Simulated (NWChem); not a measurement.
|  | SMILES | formula | geometry optimised at |
|---|---|---|---|
| A | [Cl][ZrH3] | ZrH3Cl | PBE0/def2-SVP |
| B | c1ccc2[nH]nnc2c1 | C6H5N3 | PBE0/def2-SVP |
| C | B1NBNBN1 | B3N3H6 | PBE0/def2-SVP |
| D | C1C=C(F)[SiH2]1 | C3H5FSi | PBE-D3(BJ)/def2-SVP |

Q: Rank by dipole moment, lowest first, as NWChem gives it at PBE/def2-SVP; def2 core potentials past Kr. Flexible species stand in one conformer each, which need not be the lowest.

A: C (0.00 D), A (0.45 D), D (1.31 D), B (3.87 D)
